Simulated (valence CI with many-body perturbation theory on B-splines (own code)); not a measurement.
Values are calculated unless marked as measured or tabulated.
**Sensitivity of CI+MBPT for Cn⁸⁰⁺**

Level of theory: valence CI with perturbative core correlation (CI+MBPT): four valence electrons over a frozen Dirac-Fock core [Ar] 3d10, radial functions for each j: 6 s, 6 p, 5 d, 3 f, 1 g, with the one-electron correlation potential Σ1 (screened to all orders), the two-electron term Σ2, the three-electron term Σ3, Breit, model QED; selected single and double excitations, second order for the rest, scaled by the run's own slope (own B-spline code, finite nucleus).

No measured spectrum was set against this ion. As an estimate, large intervals hold to a few tenths of a per cent, small ones and those within an open d or f shell to about a per cent. The start configuration was taken from a lighter ion of the sequence.

The reference run has the lowest level (4s^2 4p1/2^2) J=0 and an ionisation energy of 7649.99 eV. Its largest variational space holds 9997 state functions.

Levels are named by their leading jj configuration (3d3/2^4 stands for four electrons in 3d with j = 3/2), which in mixed levels can hold well under half, so a name can repeat and another be missing.

Reference levels: (4s^2 4p1/2 4p3/2) J=1 7642210, (4s^2 4p1/2 4p3/2) J=2 7697430, (4s 4p1/2^2 4p3/2) J=2 9338900, (4s 4p1/2^2 4p3/2) J=1 9534830, (4s^2 4p1/2 4d3/2) J=2 10019400, (4s^2 4p1/2 4d3/2) J=1 10305100, (4s^2 4p1/2 4d5/2) J=2 11541800, (4s^2 4p1/2 4d5/2) J=3 11562700, (4s 4p1/2^2 4d3/2) J=1 11734800, (4s 4p1/2^2 4d3/2) J=2 11797000, (4s 4p1/2^2 4d5/2) J=3 13220300, (4s 4p1/2^2 4d5/2) J=2 13337100 cm⁻¹.

Task: Rank these changes by the mean size of the shift of these levels, smallest first.
A. highest l in the core sums 6 → 3
B. averaging of valence orbitals over low configurations on → off; Breit term on → off
C. scale of Σ1 1 → 2
D. box radius (bohr) 1.4149 → 1.04

Result: D (2.4 cm⁻¹), A (1300 cm⁻¹), C (4200 cm⁻¹), B (67000 cm⁻¹).

Run times: 5 timed runs behind this took 31 to 41 s of wall time each (median 39 s), on one thread of Arm Neoverse N1. The hosts were shared with other jobs.
